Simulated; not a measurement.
Results of a calculation; reference values are marked as such.
Problem. Coulomb parameter of the 5f shell of the protactinium ion Pa2+ in the model configuration [Rn] 5f1.5 6d1.5, as a second difference U = [E(n + 0.25) + E(n - 0.25) - 2 E(n)] / (0.25)^2 with all orbitals relaxed. "Bare": the charge of the atom changes with n. "Screened": the 6d shell takes up the change at fixed total charge, which measures U(5f,5f) + U(6d,6d) - 2 U(5f,6d). Level of theory: Dirac Kohn-Sham, PBE, spin-unpolarised, spherical densities, finite nucleus; open shells are shared between the two j in proportion to 2j + 1; Fermi nuclear charge, rms radius 5.6995 fm (a radial shooting solver on a logarithmic mesh with Libxc functionals). Estimate both.

Solution. U(bare) = 11.839 eV, U(screened by 6d) = 1.923 eV.

Timing: 5 timed runs behind this took 0.31 to 0.41 s of wall time each (median 0.34 s), on one thread (processor not recorded).
